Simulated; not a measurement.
Results of a calculation; reference values are marked as such.
U4+, 88 electrons, occupied as [Rn] 5f2. Level of theory: Dirac Kohn-Sham, PBE, spin-unpolarised, spherical densities, finite nucleus; open shells are shared between the two j in proportion to 2j + 1; Fermi nuclear charge, rms radius 5.8571 fm (a radial shooting solver on a logarithmic mesh with Libxc functionals).

Normalised radial functions P(r) = r R(r) (large component), r in bohr:

| r | 5d3/2 | 5d5/2 | 6s1/2 |
|---|---|---|---|
| 0.0009754 | 0.0001 | 0.0000 | 0.0666 |
| 0.001311 | 0.0001 | 0.0000 | 0.0798 |
| 0.001763 | 0.0002 | 0.0001 | 0.0942 |
| 0.002352 | 0.0005 | 0.0002 | 0.1085 |
| 0.003162 | 0.0009 | 0.0004 | 0.1219 |
| 0.004251 | 0.0018 | 0.0009 | 0.1312 |
| 0.00567 | 0.0035 | 0.0020 | 0.1323 |
| 0.007623 | 0.0071 | 0.0045 | 0.1196 |
| 0.01025 | 0.0143 | 0.0098 | 0.0865 |
| 0.01367 | 0.0279 | 0.0206 | 0.0304 |
| 0.01838 | 0.0541 | 0.0425 | -0.0501 |
| 0.02471 | 0.1012 | 0.0837 | -0.1376 |
| 0.03295 | 0.1760 | 0.1521 | -0.1950 |
| 0.04431 | 0.2864 | 0.2573 | -0.1749 |
| 0.05957 | 0.4120 | 0.3843 | -0.0408 |
| 0.07945 | 0.4893 | 0.4754 | 0.1587 |
| 0.1068 | 0.4159 | 0.4310 | 0.2808 |
| 0.1436 | 0.0985 | 0.1469 | 0.1413 |
| 0.1915 | -0.3716 | -0.3124 | -0.2028 |
| 0.2575 | -0.6924 | -0.6681 | -0.3890 |
| 0.3462 | -0.4651 | -0.5092 | -0.0672 |
| 0.4618 | 0.2750 | 0.1850 | 0.4546 |
| 0.6209 | 1.0410 | 0.9689 | 0.4849 |
| 0.8347 | 1.2422 | 1.2335 | -0.1907 |
| 1.113 | 0.8854 | 0.9221 | -0.8737 |
| 1.497 | 0.3979 | 0.4362 | -0.9720 |
| 2.012 | 0.1092 | 0.1271 | -0.5799 |
| 2.684 | 0.0174 | 0.0218 | -0.2022 |
| 3.609 | 0.0012 | 0.0017 | -0.0361 |
| 4.852 | 0.0000 | 0.0000 | -0.0028 |

5d3/2: eigenvalue -141.48 eV, 2 radial nodes at r = 0.153, 0.420 bohr, <r> = 0.865 bohr, 90 % of the charge inside 1.26 bohr. 5d5/2: eigenvalue -133.35 eV, 2 radial nodes at r = 0.159, 0.433 bohr, <r> = 0.892 bohr, 90 % of the charge inside 1.30 bohr. 6s1/2: eigenvalue -83.740 eV, 5 radial nodes at r = 0.0154, 0.0634, 0.163, 0.359, 0.780 bohr, <r> = 1.45 bohr, 90 % of the charge inside 2.04 bohr.

Cost: the calculation behind this took 0.25 s on one thread (processor not recorded).
